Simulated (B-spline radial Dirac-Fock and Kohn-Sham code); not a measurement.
## Fm²⁺: non-radiative channels of the 3d3/2 vacancy

System: fermium as Fm²⁺ in the configuration [Rn] 5f12.

Level of theory: independent-particle radiative and Coulomb Auger rates from relativistic LDA hole-state orbitals, with Dirac-Fock energies; a radial B-spline solver. Kinetic energies are configuration averages from the vacuum level; the two-hole energies are estimated from single-hole states.

```
transition  kinetic energy (eV)  width (meV)  share (%)
   M4-M5O4                64.27          205        4.5
   M4-M5O6                218.1          197        4.4
   M4-N1N4               1666.2          119        2.6
   M4-N2N4               1870.3          107        2.4
   M4-N1N6                    –         78.9        1.7
   M4-N3N4               2241.9          197        4.3
   M4-N2N6                    –         67.4        1.5
   M4-N4N4               2554.1          187        4.1
   M4-N4N5               2620.5          360        8.0
   M4-N4N6                    –          235        5.2
   M4-N4N7                    –          273        6.0
   M4-N5N6                    –          287        6.3
   M4-N4O5               3502.6         74.2        1.6
   M4-N6N6                    –          284        6.3
   M4-N6N7                    –          809       17.9
   M4-N6O7                    –         73.7        1.6
```

A dash stands for an energy that rests on an unreliable hole state.

The listed channels hold 79 % of the non-radiative rate. Summed by principal shells, of 4.52 eV in all: MNN 69.8 %, MNO 18.0 %, MMO 10.0 %, MOO 1.2 %, MNP 0.6 %, MMP 0.2 %.

Values without a named source are computed, but for edge energies of neutral atoms, which are taken from tables.
